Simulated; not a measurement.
`O=C=NB(Cl)Cl` + ethanol → `CCOB(Cl)Cl` + `N=C=O`  (ligand exchange at a B–N bond)

Program: an electronic-structure code. Geometries: PBE0-D4/def2-TZVP. ΔE: electronic, gas phase. CCSD(T)/CBS is the MP2 limit (def2-TZVPP, def2-QZVPP) plus CCSD(T) − MP2 in def2-TZVPP, frozen cores. This one scheme is used for every species. Functionals use def2-TZVPP. HSE06 is defined as in plane-wave codes. Each species was taken in one conformer, which may not be the lowest.

`O=C=NB(Cl)Cl`:

```xyz
6

O    -2.520   -0.271   -0.858
C    -1.496   -0.177   -0.328
N    -0.476   -0.093    0.302
B     0.915    0.100    0.292
Cl    1.783    0.353   -1.206
Cl    1.793    0.088    1.798
```

`CCO`:

Z-matrix (Å, degrees):
```
C
C 1 1.513
H 1 1.092 2 110.6
H 1 1.093 2 110.8 3 120.4
H 1 1.095 2 111.1 3 -120.1
O 2 1.413 1 112.9 3 56.8
H 2 1.099 1 110.2 3 -178.8
H 2 1.093 1 110.3 3 -60.9
H 6 0.961 2 108.2 1 58.8
```

`CCOB(Cl)Cl`:

```xyz
11

C    -1.339   -0.207    0.554
C    -0.070   -0.842    0.044
O     0.519   -0.038   -0.979
B     1.425    0.914   -0.775
Cl    2.068    1.302    0.822
Cl    2.005    1.821   -2.158
H    -1.813   -0.864    1.287
H    -2.042   -0.037   -0.263
H    -1.128    0.749    1.039
H    -0.274   -1.807   -0.423
H     0.649   -0.992    0.852
```

`N=C=O`:

Cartesian coordinates in Å:
```
N -0.020 -0.352 -0.680
C -0.240 0.112 0.414
O -0.580 0.501 1.453
H 0.841 -0.261 -1.188
```

```tsv
level	ΔE (kJ/mol)	difference from CCSD(T)/CBS
LDA (SPW92)	-44.1	1.1
revPBE-D4	-37.6	7.6
BLYP-D4	-41.4	3.8
r2SCANh-D4	-42.5	2.7
CAM-B3LYP-D4	-44.9	0.3
revPBE	-32.7	12.5
HSE06	-36.5	8.7
HF/def2-SVP	-36.9	8.3
CCSD(T)/def2-SVP	-46.7	-1.5
MP2/def2-TZVPP	-42.1	3.1
CCSD(T)/CBS	-45.2	0
```

Largest T1 diagnostic among the species: 0.018.

In def2-TZVPP, CCSD(T) changes the Hartree–Fock value by −6.0 kJ/mol (the triples alone add −0.9 kJ/mol) and MP2 changes it by −3.4 kJ/mol. The D4 term adds −3.9 kJ/mol with B3LYP and −2.3 kJ/mol with PBE0; it sums over pairs of atoms, weighted by their polarisabilities, and B3LYP, whose exchange is more repulsive, gets the larger term.

B3LYP here is the variant with VWN-RPA as its local correlation; programs differ in this.

CCSD(T)/CBS has its own doubt, a few kJ/mol and more with outer-core shells, so smaller differences from it don't rank the levels.

Wall-clock times of runs on species here (4 to 11 atoms): BLYP-D4/def2-TZVPP single point (4 runs), 0.95 to 11 s each on 2 to 4 threads; PBE-D4/def2-TZVPP single point (4 runs), 1.2 to 13 s each on 2 to 4 threads; CAM-B3LYP-D4/def2-TZVPP single point (4 runs), 1.2 to 28 s each on 2 to 4 threads; r2SCANh-D4/def2-TZVPP single point (4 runs), 2.2 to 76 s each on 2 to 4 threads; PBE0-D4/def2-TZVP relaxation (4 runs), 13 to 92 s each on 2 to 4 threads, plus one NVIDIA H100 GPU for one of the runs; PBE0-D4/def2-TZVP vibrational analysis (3 runs), 16 to 69 s each on 2 to 4 threads. The processor was Arm Neoverse V2 (where recorded). Some hosts and some GPUs were shared with other jobs. The program was a development build.
